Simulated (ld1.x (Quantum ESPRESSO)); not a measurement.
# Pseudopotential generation for Hf (Z = 72): PAW, PBE, fully relativistic.

- Element: hafnium
- Generator: ld1.x (Quantum ESPRESSO) 7.5
- Type: PAW
- Functional: PBE
- Relativity: fully relativistic
- Frozen core: [Kr] 4d10
- Valence charge: 26
- Reference configuration: 4f14 5s2 5p6 5d1 6s0 6p0 (charge +3)
- Partial waves: 5s (bound): rcut 1.45, rcutus 1.80 bohr; 6s (bound, empty): rcut 1.45, rcutus 1.80 bohr; 5p (bound): rcut 2.00, rcutus 2.55 bohr; 6p (bound, empty): rcut 2.00, rcutus 2.55 bohr; 5d (bound): rcut 2.30, rcutus 2.55 bohr; 5d channel at -1.1 Ry: rcut 2.30, rcutus 2.55 bohr; 4f (bound): rcut 1.05, rcutus 1.20 bohr; 4f channel at -2.1 Ry: rcut 1.05, rcutus 1.20 bohr
- Local potential: all-electron potential smoothed inside 1.55 bohr (lloc = -1)
- Core correction: Bessel-smoothed model core, default radius (core density twice the valence density)
- Augmentation charge: BESSEL, radius 0.75 bohr

Open shells are filled in proportion to 2j + 1 (rel_dist='average').

All-electron outer shells of the reference configuration (PBE, scalar-relativistic, ld1.x):

| shell | level (eV) | outermost node (bohr) | outermost maximum (bohr) |
| --- | --- | --- | --- |
| 4p | -406.42 | 0.25 | 0.46 |
| 4d | -234.02 | 0.23 | 0.47 |
| 5s | -94.27 | 0.55 | 1.01 |
| 5p | -62.51 | 0.60 | 1.16 |
| 4f | -44.15 | – | 0.45 |
| 5d | -27.13 | 0.66 | 1.57 |
| 6s | -25.96 | 1.34 | 2.55 |
| 6p | -19.30 | 1.58 | 3.08 |

Q: Does the generator finish with these settings?

A: No. ld1.x (Quantum ESPRESSO) 7.5 stopped with "run_pseudo: Errors in PS-KS equation": the pseudo-atom solver did not find the valence states with the expected number of nodes, which is the usual sign of a ghost state.

Timing: the run behind this lasted 1.4 s of wall time on one thread (processor not recorded).
